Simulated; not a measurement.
Series CuX(AsMe3): PBE0-D4/def2-SVP single points on relaxed structures, gas phase. Binding counts from free atoms in the multiplicity of their measured ground term, without zero-point energy. Names give formal oxidation states. The structures are stationary points that may keep the symmetry of their start.

| species | atoms | state | geometry | HOMO (eV) | LUMO (eV) | gap (eV) | binding per atom (eV) | point group (within 0.1 Å) |
| --- | --- | --- | --- | --- | --- | --- | --- | --- |
| Cu(AsMe3)(CN) (C4H9AsCuN) | 16 | singlet | r2SCAN-D4/def2-SVP | -6.99 | -0.27 | 6.72 | 3.93 | C3v |
| Cu(AsMe3)Me (C4H12AsCu) | 18 | singlet | PBE-D4/def2-SVP | -5.24 | 0.38 | 5.62 | 3.67 | C3 |

Problem. Estimate the rows for Cu(AsMe3)H (C3H10AsCu) (singlet, PBE-D4/def2-SVP geometry).

Solution. 
```
               species  atoms    state         geometry  HOMO (eV)  LUMO (eV)  gap (eV)  binding per atom (eV)  point group (within 0.1 Å)
Cu(AsMe3)H (C3H10AsCu)     15  singlet  PBE-D4/def2-SVP      -5.52       0.30      5.82                   3.52                         C3v
```

The gap (eV) runs from 5.62 (Cu(AsMe3)Me) to 6.72 (Cu(AsMe3)(CN)).

Cost: 9 of the runs behind this (inputs of 15 to 18 atoms) needed 2.6 to 12 s of wall time each (median 7.5 s), on 2 to 4 threads of various AMD EPYC, Arm Neoverse and Intel Xeon processors, plus one NVIDIA H100 GPU for 2 of the runs. The hosts and some GPUs were shared, and the program was a development build.
